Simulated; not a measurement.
**Energy profile**

The step: CH₆Si ([CH3][SiH3]) + NH₃ + NH₃ → CH₇NSi ([CH3][SiH2][NH2]) + NH₃ + H₂; bonds formed: Si1–N7, H2–H8, H6–N9; bonds broken: Si1–H2, H6–N7, H8–N9 (atoms numbered as in the saddle structure below).

```xyz
16
angstrom
Si -0.2776 0.2793 -1.1958
H -0.0822 -1.3522 -0.6098
H -0.6108 1.7384 -1.5837
H -0.5443 -0.3332 -2.5353
C 1.5212 0.6528 -0.7156
H -0.7230 -0.1783 1.3164
N -1.5472 0.3354 0.1434
H 0.2003 -1.3337 0.7127
N 0.0619 -0.8986 1.7167
H 1.5390 1.2600 0.1973
H 1.9713 1.2749 -1.4939
H 2.1413 -0.2339 -0.5657
H -2.0433 1.2197 0.1413
H -2.2278 -0.4095 0.0297
H 0.9048 -0.4481 2.0537
H -0.2833 -1.5727 2.3888
```

Electronic energies by CCSD(T) at an estimated basis limit (MP2 extrapolated from triple and quadruple zeta, plus CCSD(T) − MP2 in triple zeta), on PBE0-D4/def2-TZVP structures; CH12N2Si, closed shell; no counterpoise correction. Basis: def2-TZVPP and def2-QZVPP; cores frozen in the correlated methods. Extrapolation: Hartree–Fock as exp(−7.88 √X), correlation as X^−2.97.

(1) Give the profile in eV, counted from the separated reactants. (An estimate is asked for; the value comes from the calculation.)

No T1 diagnostic of these runs exceeds 0.011.

## Answers

(1) The calculation gives:
| point | eV |
| --- | --- |
| separated: CH6Si (linked as [CH3][SiH3]; Si1, H2, H3, H4, C5, H10, H11, H12; singlet) + NH3 (H6, N7, H13, H14; singlet) + NH3 (H8, N9, H15, H16; singlet) | 0.000 |
| start structure | -0.270 |
| saddle | 1.531 |
| end structure | -0.468 |
| separated: CH7NSi (linked as [CH3][SiH2][NH2]; Si1, H3, H4, C5, N7, H10, H11, H12, H13, H14; singlet) + H2 (H2, H8; singlet) + NH3 (H6, N9, H15, H16; singlet) | -0.276 |

For scale, one of the runs: CCSD(T)/def2-TZVPP, 303 basis functions, launched by `dft run in.yaml --threads 8 --pin off --events-out ev --progress --plain --max-ram 19148MiB`. Hardware: 8 CPU threads of an Arm Neoverse V1, shared host. Wall time 2.6 min; peak host memory 11 GiB.
